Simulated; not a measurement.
The barium ion Ba2+, configuration [Xe]. All-electron calculation, Dirac Kohn-Sham, PBEsol, spin-unpolarised, spherical densities, finite nucleus; Fermi nuclear charge, rms radius 4.8378 fm. Program: a radial shooting solver on a logarithmic mesh with Libxc functionals.

Normalised radial functions P(r) = r R(r) (large component), r in bohr:

r,4p3/2,5p1/2
0.003489,0.0114,0.0083
0.004729,0.0199,0.0128
0.006409,0.0344,0.0199
0.008686,0.0584,0.0310
0.01168,0.0957,0.0474
0.01583,0.1540,0.0717
0.02145,0.2372,0.1047
0.02907,0.3430,0.1444
0.0394,0.4531,0.1819
0.05297,0.5195,0.1977
0.07178,0.4692,0.1636
0.09729,0.2200,0.0527
0.1319,-0.2232,-0.1216
0.1787,-0.6647,-0.2704
0.2402,-0.7430,-0.2523
0.3256,-0.2115,0.0037
0.4413,0.7029,0.3412
0.598,1.3219,0.4177
0.8105,1.2112,0.0534
1.098,0.6638,-0.5074
1.477,0.2260,-0.8364
2.002,0.0417,-0.7643
2.713,0.0037,-0.4416
3.676,0.0001,-0.1586
4.982,0.0000,-0.0324
6.699,0.0000,-0.0034
9.079,0.0000,-0.0001
12.3,0.0000,0.0000

4p3/2: eigenvalue -188.42 eV, 2 radial nodes at r = 0.114, 0.351 bohr, <r> = 0.724 bohr, 90 % of the charge inside 1.06 bohr. 5p1/2: eigenvalue -32.394 eV, 3 radial nodes at r = 0.107, 0.325, 0.835 bohr, <r> = 1.84 bohr, 90 % of the charge inside 2.68 bohr.

Time and hardware: the run behind this needed 0.17 s on one thread of Arm Neoverse N1. The host was shared with other jobs, which can slow a run.
